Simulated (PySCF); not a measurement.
These 2 structures share the formula C5H12Zn (singlet state). The calculation used PBE0-D3(BJ)/def2-SVP geometry optimisation, gas phase in PySCF 2.14.0. One conformer each; no zero-point energy, no entropy. No frequencies were run at this level. Point groups hold within 0.08 Å.

Question: Order them by energy at this level, lowest first, and give relative energies in kcal/mol.
A. ZnMe(nBu) (`CCC[CH2][Zn][CH3]`)
B. `[CH3][Zn][C](C)(C)C` (ZnMe(tBu))

Answer: A (0.0), B (1.3).

Neighbours under 2.5 kcal/mol apart (CCC[CH2][Zn][CH3] and [CH3][Zn][C](C)(C)C) can change places with a better method, another conformer or zero-point energy.

```json
{"SMILES": "CCC[CH2][Zn][CH3]", "E (Eh)": "-1976.26162", "E rel (kcal/mol)": "0.0", "dipole (D)": "0.14", "point group": "C1", "A, B, C (MHz)": "10520, 768.7, 751.2"}
{"SMILES": "[CH3][Zn][C](C)(C)C", "E (Eh)": "-1976.25949", "E rel (kcal/mol)": "1.3", "dipole (D)": "0.24", "point group": "near C3v", "A, B, C (MHz)": "4454, 1356, 1356"}
```

How do the relative energies change in single points at B3LYP/pcSseg-1 (pcSseg-2 on Zn) (no added dispersion term) on the same geometries?

```
             SMILES  PBE0-D3(BJ)/def2-SVP (kcal/mol)  B3LYP/pcSseg-1 (pcSseg-2 on Zn) (kcal/mol)  shift
  CCC[CH2][Zn][CH3]                              0.0                                         0.0    0.0
[CH3][Zn][C](C)(C)C                              1.3                                         3.3   +2.0
```

Each column counts from its own lowest isomer. The order is unchanged; the largest shift is 2.0 kcal/mol.

As an exercise, what shares would exp(−E/RT) give at 2000 K from these electronic energies alone (no entropy, no degeneracies)?

RT = 3.974 kcal/mol: CCC[CH2][Zn][CH3] 58.4 %, [CH3][Zn][C](C)(C)C 41.6 %.

Wall time of the runs with 18 atoms in the input: B3LYP/pcSseg-1 Zn:pcSseg-2 NMR shielding (2 runs), 36 to 61 s each; PBE0-D3(BJ)/def2-SVP geometry optimisation (2 runs), 83 s to 2.4 min each. They ran on one thread of Arm Neoverse V1 or Intel Xeon at 2.7 GHz. Each time covers all that its run computed. The hosts were shared, so the times are rough.
